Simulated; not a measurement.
A geometry optimisation was started from the structure below. [H7Si3]+ (intended: bonds 7 H–Si, 2 Si–Si), torsions set: Si1-Si2-Si3-H8 = 90 deg, H4-Si1-Si2-Si3 = 120 deg.

```xyz
10

Si     2.0021     0.7155    -0.4671
Si    -0.0265    -0.4775    -0.6812
Si    -1.7058    -0.2378     0.9867
H      3.4027     0.2804    -0.3639
H      2.1755     2.1722    -0.4334
H     -0.3752    -0.0201    -2.0434
H      0.5432    -1.8312    -0.8592
H     -2.5534     0.8729     0.5680
H     -1.0264     0.0297     2.2518
H     -2.4360    -1.5042     1.0417
```
Charge +1, spin multiplicity 1.

Task: Does this structure survive relaxation with PBE/def2-TZVP, restricted, and what comes out?

Result: After 24 energy evaluations the energy has fallen by 19.8 kcal/mol and it rearranges. Against the intended bonding: Newly counted as bonds: Si1–H9 (4.13 → 1.69 Å). The end point (C2v): minimum.

Final geometry:
```xyz
10

Si     1.2821     0.5418     0.1225
Si    -0.0527    -0.7169    -1.3239
Si    -1.2531    -0.1515     0.5988
H      2.2362    -0.1286     1.0455
H      1.4396     2.0069    -0.0791
H     -0.4803     0.0091    -2.5455
H      0.3230    -2.1499    -1.4096
H     -2.1698     1.0197     0.5988
H      0.0506     0.6861     1.2690
H     -1.3755    -1.1168     1.7235
```

Bonds are judged by distance (1.2 times the sum of covalent radii, 1.32 for bridging hydrogen, 1.5 where pieces are held stiffly; atoms across a flat four-ring of two O, N, S or halogen bridges, and doubly bridged s-block atoms, are not joined).
